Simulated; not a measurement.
Reactions of CH7ClOSi2 (`O[SiH2][SiH2]CCl`).

Program: an electronic-structure code. Geometries: PBE0-D4/def2-TZVP. ΔE: electronic, gas phase. CBS: MP2 limit from def2 TZ/QZ plus the TZ coupled-cluster correction, frozen cores. This one scheme is used for every species, atoms too. Double bonds are as drawn, so ΔE can hold a change between cis and trans. No spin–orbit coupling; open shells (•) take unrestricted orbitals. Spin–orbit coupling would lower the free atoms: a little for C, Cl, O, Si. Bonds to Se are less sure, by a few kJ/mol each and by 10 to 20 or more in all where they break to atoms, as the def2 sets lack core-valence functions. Scalar relativity is left out up to krypton. Each species was taken in one conformer, which may not be the lowest.

Order these by ΔE at CCSD(T)/CBS, lowest first. (Estimate.)
A. `O[SiH2][SiH2]CCl` + H₂Se → `O[SiH2][SiH2][SeH]` + `CCl`
B. `O[SiH2][SiH2]CCl` → `O[SiH2]CCl` + `[SiH2]`
C. `O[SiH2][SiH2]CCl` → C• + Cl• + 7 H• + O• + 2 Si•
D. `O[SiH2][SiH2]CCl` + H₂O → `OC[SiH2][SiH2]O` + HCl
E. `O[SiH2][SiH2]CCl` + `O[SiH2]/C=C/Cl` → `O[SiH2]/C=C\[SiH2]O` + `ClC[SiH2]Cl`
F. `O[SiH2][SiH2]CCl` + `O=CO` → `O=CO[SiH2][SiH2]O` + `CCl`

E (-168.8 kJ/mol), F (-102.3 kJ/mol), A (-80.1 kJ/mol), D (+43.8 kJ/mol), B (+216.3 kJ/mol), C (+3983.7 kJ/mol).

Largest T1 diagnostic: 0.016, for `O=CO`.

Wall times of runs on species here (2 to 14 atoms): PBE0-D4/def2-TZVP relaxation (14 runs), 0.65 to 77 s each on 2 to 4 threads, plus one NVIDIA H100 GPU for 2 of the runs; PBE0-D4/def2-TZVP vibrational analysis (10 runs), 0.8 s to 4 min each on 2 to 4 threads. They ran on various AMD EPYC, Arm Neoverse and Intel Xeon processors (where recorded). Some hosts and some GPUs were shared, and the program was a development build.
